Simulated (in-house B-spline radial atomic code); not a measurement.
A run on B⁻ that did not converge. Method: non-relativistic PBE0, spin-polarised, spherical fractional occupations, point nucleus; computed with a B-spline radial code for spherical atoms.

Command:
```bash
python run_scf.py task.json out
```
Settings:
```
Z                5
configuration    [He] 2s2 2p2
hamiltonian      nr
method           pbe0
spin_polarised   True
```

First and last ten iterations of the last attempt (damped for 15 steps, keeping 80 % of the old Fock matrix, then DIIS):
```
 iter        energy (Eh)    residual
    1         -24.157173    8.82e-02
    2         -24.370276    5.41e-02
    3         -24.489442    3.56e-02
    4         -24.554660    2.18e-02
    5         -24.588310    1.22e-02
    6         -24.295417    3.17e-02
    7         -24.565086    1.92e-02
    8         -24.591248    1.16e-02
    9         -24.604601    5.91e-03
   10         -24.292279    3.30e-02
  111         -24.293359    3.20e-02
  112         -24.592524    1.25e-02
  113         -24.288980    3.36e-02
  114         -24.288847    3.39e-02
  115         -24.557114    2.28e-02
  116         -24.292682    3.25e-02
  117         -24.295896    3.17e-02
  118         -24.293996    3.18e-02
  119         -24.296049    3.14e-02
  120         -24.298588    3.12e-02
 not converged after 120 iterations
```

The smallest residual met was 4.9e-03; the threshold is about 1e-07. No energy from this run should be used.

Time and hardware: the run behind this lasted 0.69 s of wall time on one thread (processor not recorded).
